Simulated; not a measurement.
Species: Gd. Configuration: [Xe] 4f7 5d0.75 6s2 6p0.25 (fractional occupations, a model configuration). Calculated with a radial shooting solver on a logarithmic mesh with Libxc functionals: Dirac Kohn-Sham, revPBE, spin-unpolarised, spherical densities, point nucleus; open shells fill j = l - 1/2 first.

X-ray form factor f0, the Fourier transform of the density (f0(0) = 64):

sin(theta)/lambda (1/angstrom),f0 (electrons)
0.05,62.552
0.1,59.392
0.15,55.929
0.2,52.516
0.25,49.163
0.3,45.933
0.4,40.165
0.5,35.434
0.6,31.517
0.8,25.359
1,21.005
1.25,17.524
1.5,15.242
2,11.626

The run behind this took 0.12 s (wall time) on one thread (processor not recorded).
